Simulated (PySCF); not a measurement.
Geometry (Å), atoms numbered from 1 in this order:
```xyz
20

In   -0.148    0.319   -0.823
N    -0.074    0.094    1.581
C     0.539   -1.146    2.043
H    -1.033    0.177    1.916
H     0.424    0.907    1.942
H     0.563   -1.245    3.141
H    -0.013   -2.000    1.625
H     1.569   -1.204    1.664
C     2.020    0.270   -1.113
H     2.285    0.581   -2.136
H     2.431   -0.741   -0.958
H     2.529    0.961   -0.422
C    -1.189    2.244   -0.844
H    -1.386    2.559   -1.881
H    -0.595    3.038   -0.365
H    -2.162    2.179   -0.331
C    -1.311   -1.499   -1.181
H    -2.167   -1.568   -0.490
H    -0.698   -2.407   -1.065
H    -1.720   -1.504   -2.203
```

- geometry: PBE0-D3(BJ)/def2-SVP
- shieldings: GIAO KT2/pcSseg-1 (def2-TZVP on In)
- program: PySCF 2.14.0 with density-fitted response routines
- in vacuum, fast rotation and ring inversion assumed for equivalent nuclei, one conformer, scalar relativity only through the core potential

δ = σ(ref) − σ, references computed at the same level: TMS for 13C and 1H; NH3 for 15N.

| atoms | nucleus | count | δ (ppm) |
| --- | --- | --- | --- |
| H10/H11/H12/H14/H15/H16/H18/H19/H20 | 1H | 9 | ? |
| C3 | 13C | 1 | 30.3 |
| C9/C13/C17 | 13C | 3 | -10.5 |
| H6/H7/H8 | 1H | 3 | ? |
| H4/H5 | 1H | 2 | 0.87 |
| N2 | 15N | 1 | 41.6 |

Estimate the values marked ?.

Answers


- H6/H7/H8: 2.52 ppm, hydrogen on a carbon bonded to N
- H10/H11/H12/H14/H15/H16/H18/H19/H20: -0.37 ppm, hydrogen on a carbon bonded to In

In is described by an effective core potential, so it has no shielding of its own here; spin–orbit effects on the atoms bonded to it, which can be large, are absent, and the values of these neighbours are rough. OH and NH positions are those of a molecule without intermolecular hydrogen bonds; in solution they move with solvent, concentration and temperature, and exchange usually removes their couplings. Shifts are as computed, not scaled to solution data. Of 1211 compounds with measured shifts, 218 miss one by over three times the rms of a fit or turn the order of signals round; such compounds aren't used in these exercises. Experimental scales use liquid or dissolved standards, which lie at an offset from isolated NH3 (liquid NH3: subtract about 20 ppm).

Run time: the KT2/pcSseg-1 In:def2-TZVP NMR shielding run behind this (20 atoms in its input) needed 41 s on one thread of Arm Neoverse V2, with a peak memory of 1 GiB. The host was shared with other jobs, which can slow a run.
